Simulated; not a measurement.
Problem. The darmstadtium ion Ds10+, configuration [Rn] 5f(5/2: 5, 7/2: 8) 6d(3/2: 1, 5/2: 0) (not the ground configuration). Calculated with a radial shooting solver on a logarithmic mesh with Libxc functionals: Dirac Kohn-Sham, PBE, spin-unpolarised, spherical densities, finite nucleus; Fermi nuclear charge, rms radius 6.05 fm (estimated from 0.836 A^(1/3) + 0.57 fm). Some entries of the table are withheld. Estimate them.

orbital  occ.  eigenvalue (hartree)  r(max) (bohr)
1s1/2       2             -6701.288       0.005544
2s1/2       2             -1353.841        0.03588
2p1/2       2             -1318.649        0.02368
2p3/2       4             -959.0859        0.03533
3s1/2       2             -364.8690         0.1030
3p1/2       2                   (1)        0.09384
3p3/2       4                   (2)         0.1164
3d3/2       4             -233.7920        0.08816
3d5/2       6             -218.6552        0.09374
4s1/2       2             -107.0362         0.2282
4p1/2       2             -98.60922            (3)
4p3/2       4             -74.13594            (4)
4d3/2       4             -60.96130         0.2500
4d5/2       6             -56.92877         0.2608
4f5/2       6             -39.61999         0.2138
4f7/2       8             -38.44252         0.2184
5s1/2       2             -31.30924         0.4558
5p1/2       2             -27.57920         0.4605
5p3/2       4             -20.66136         0.5390
5d3/2       4             -15.20136            (5)
5d5/2       6             -14.20366            (6)
6s1/2       2              -9.80711         0.9040
6p1/2       2              -8.45054         0.9479
5f5/2       5              -7.79068         0.6295
5f7/2       8              -7.58266         0.6418
6p3/2       4              -6.88657          1.119
6d3/2       1              -5.14080          1.275
6d5/2       0              -4.95471          1.325

Solution. 
(1) 3p1/2 eigenvalue (hartree): -347.5941
(2) 3p3/2 eigenvalue (hartree): -261.0442
(3) 4p1/2 r(max) (bohr): 0.2225
(4) 4p3/2 r(max) (bohr): 0.2640
(5) 5d3/2 r(max) (bohr): 0.5585
(6) 5d5/2 r(max) (bohr): 0.5809

The run behind this took 0.16 s on one thread (processor not recorded).
